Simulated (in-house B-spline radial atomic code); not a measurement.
Ra²⁺. Computed with a B-spline radial atomic code. Model: non-relativistic spherical atom: semilocal Troullier-Martins pseudo-atom, one channel per l, against all electrons, high spin, G0W0 and RPA with empty states to l = 8, local potential for every l without a channel, a model core (radius 0 = none) keeps its share of the functional.

The core holds an angular momentum without a channel of its own, so the local potential lets valence electrons into it.

Without relativity these are model numbers for so heavy an element.

What the tables leave out is listed at the end.

The pseudopotential gives back the lowest level of each angular momentum of its own functional in the configuration it was made in; a second state of the same l is only approximately right. Exact exchange, RPA and GW see the smooth pseudo-orbitals and miss the exchange with the core, for which the functional's share stands in. The column with an uncorrelated core keeps all orbitals and exact exchange, and so separates missing core correlation from pseudisation. Only the three outermost levels and the lowest empty one were computed. RPA here is direct RPA, with no exchange kernel, and its energies carry an (l + 1/2)⁻⁴ tail. A hybrid on a potential with a model core restores only its own semilocal share of the core's exchange.

Command:
```bash
python run_psgw.py task.json out
```
Settings (lengths in bohr, energies in hartree):
```
Z                      88
electrons              86
configuration          [Xe] 4f14 5d10 6s2 6p6
generated_in           [Rn] 7s2
functional             lda,vwn
core_shells            12
radius_factor          1.15
core_correction        True
```

Time taken, with all properties: 45 s on 1 thread of Arm Neoverse N1, with other jobs on the host.

Given: made with LDA VWN5; model core radius 0.743 bohr; local radius 1.191 bohr; mean-field start LDA VWN5.

Valence shells of the generating configuration: 5d, 6s, 6p, 7s.

Channel: s 1.946, p 2.195, d 1.014 (radii in bohr).

Computed: largest level miss in the spin-unpolarised generating configuration 0.035 eV; valence RPA correlation energy all-electron orbitals -1.0619 hartree; valence RPA correlation energy pseudo -1.3914 hartree; all-electron RPA polarisability, core included 13.133 bohr³.

```tsv
level	occupied	mean-field all-electron (eV)	mean-field pseudo minus all (eV)	G0W0 all-electron (eV)	G0W0 uncorrelated core minus all (eV)	G0W0 pseudo minus all (eV)	exchange self-energy all-electron (eV)	exchange self-energy pseudo (eV)
6p	1	-28.474	-0.077	-33.333	0.077	-0.959	-21.746	-20.111
6d (empty)	0	-12.848	-0.106	-9.7394	0.05	0.119	-5.7077	-4.0575
```

Problem. What is the pseudo-atom RPA polarisability?

Solution. 13.04 bohr³.

Given: mean-field start PBE0.

Computed: valence RPA correlation energy all-electron orbitals -1.0061 hartree; valence RPA correlation energy pseudo -1.3243 hartree; pseudo-atom RPA polarisability 11.664 bohr³.

| level | occupied | mean-field all-electron (eV) | mean-field pseudo minus all (eV) | G0W0 all-electron (eV) | G0W0 uncorrelated core minus all (eV) | G0W0 pseudo minus all (eV) | exchange self-energy all-electron (eV) | exchange self-energy pseudo (eV) |
| --- | --- | --- | --- | --- | --- | --- | --- | --- |
| 6p | 1 | -29.769 | -0.275 | -33.501 | 0.078 | -0.767 | -21.612 | -20.351 |
| 6d (empty) | 0 | -11.79 | 0.194 | -9.6739 | 0.046 | 0.34 | -5.3714 | -3.7089 |

Problem. What is the all-electron RPA polarisability, core included?

Solution. 12.108 bohr³.

Among the listed levels the largest G0W0 shift of the pseudo-atom is -0.96 eV, for 6p on the LDA VWN5 start, while leaving the core uncorrelated moves that level by +0.08 eV. So pseudisation and the lost core exchange, not the missing core correlation, make the error. Not in the tables (levels of low weight, unsolved or above zero; the highest and the empty levels are kept at any weight): on LDA the G0W0 levels 6s (pseudo minus all -0.62 eV, weights 0.48 and 0.56), 5d (pseudo minus all +3.90 eV, weights 0.83 and 0.66); on PBE0 the G0W0 levels 6s (pseudo minus all -0.81 eV, weights 0.71 and 0.72), 5d (pseudo minus all +6.15 eV, weights 0.61 and 0.87); no Hartree-Fock pseudo-atom is run with a model core.
